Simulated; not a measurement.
Trial structure: S7, start arrangement: centred hexagon.

```xyz
7

S      0.0000     0.0000     0.0000
S      2.1869     0.0000     0.0000
S      1.0934     1.8939     0.0000
S     -1.0934     1.8939     0.0000
S     -2.1869     0.0000     0.0000
S     -1.0934    -1.8939     0.0000
S      1.0934    -1.8939     0.0000
```
Charge 0, spin multiplicity 1.

Task: What does the optimisation end at, by PBE0-D3(BJ)/def2-TZVP, restricted as run?

Result: After 4 energy evaluations the energy has fallen by 44.2 kJ/mol and the network of the start is kept, and the end is planar, 12 bonds (6 S with 3 neighbours, 1 S with 6 neighbours). The end point (D6h): saddle of order 5, 817i, 596i, 596i, 577i, 254i cm⁻¹. The lowest imaginary mode moves the six ring atoms (S2 to S7) equally, in the plane. The symmetry of the start probably held the run here.
Pushed off the saddle, the structure relaxes by a further 696.6 kJ/mol and now it ends as a complex of S4 + S3 (closest contact S1···S2 3.5 Å), SMILES S=[S][S]=S.s1ss1. No longer counted as bonds: S1–S2 (2.28 → 3.53 Å), S1–S5 (2.28 → 3.53 Å), S1–S6 (2.28 → 5.06 Å), S1–S7 (2.28 → 5.06 Å), S2–S3 (2.28 → 4.97 Å), S4–S5 (2.28 → 4.97 Å). The end point (C2v): not converged to a minimum (three soft imaginary modes are left, the largest 24i cm⁻¹).

Final geometry:
```xyz
7

S      0.0000     1.8017     0.0000
S      1.6001    -1.3420     0.0000
S      1.0307     3.5940     0.0001
S     -1.0306     3.5940    -0.0001
S     -1.6003    -1.3423     0.0001
S     -1.0321    -3.1527     0.0001
S      1.0322    -3.1526    -0.0001
```

Another start of this set ends 235.4 kJ/mol lower at this level (s1ssssss1; Cs). The multiplicity was held at 1; other spin states were not compared, and one may lie lower. At the end point: Distances between the pieces and their soft modes are only loosely converged. Bonds are judged by distance (1.2 times the sum of covalent radii, 1.32 for bridging hydrogen, 1.5 where pieces are held stiffly; atoms across a flat four-ring of two O, N, S or halogen bridges, and doubly bridged s-block atoms, are not joined).
